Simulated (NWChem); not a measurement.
System: C₂HCl₂ cation

NWChem input:

```
start job
memory heap 200 mb stack 900 mb global 1100 mb
charge 1
geometry units angstroms noautosym nocenter noautoz
  Cl    -0.260444    -2.080120     0.000000
  C      0.242298    -0.602786     0.000000
  C      0.678684     0.621104     0.000000
  Cl    -0.324744     1.980280     0.000000
  H      1.778086     0.755737     0.000000
end
basis spherical
  * library 6-31g*
end
dft
  xc hfexch
  iterations 150
  mulliken
end
task dft energy
esp
  recalculate
  probe 0.07
  range 0.3
  factor 1.0
  spacing 0.02
end
task esp
```

Structure relaxed at the PBE0/def2-SVP level.

Atomic charges in e: unrestrained fits to the electrostatic potential beside Mulliken populations; buried atoms are poorly determined by the fit.

Atoms are numbered as in the input.

Question: Give the results of this calculation. (Hartree-Fock/6-31G* (spherical d).) Quantities: ESP Cl1; Mulliken Cl1; ESP C2; Mulliken C2; ESP C3; Mulliken C3; ESP Cl4; Mulliken Cl4; relative RMS misfit of the potential (%).

Answer: 
| Quantity | Result |
|---|---|
| ESP Cl1 | 0.38 |
| Mulliken Cl1 | 0.49 |
| ESP C2 | 0.29 |
| Mulliken C2 | 0.23 |
| ESP C3 | -0.15 |
| Mulliken C3 | -0.35 |
| ESP Cl4 | 0.17 |
| Mulliken Cl4 | 0.25 |
| relative RMS misfit of the potential (%) | 5 |
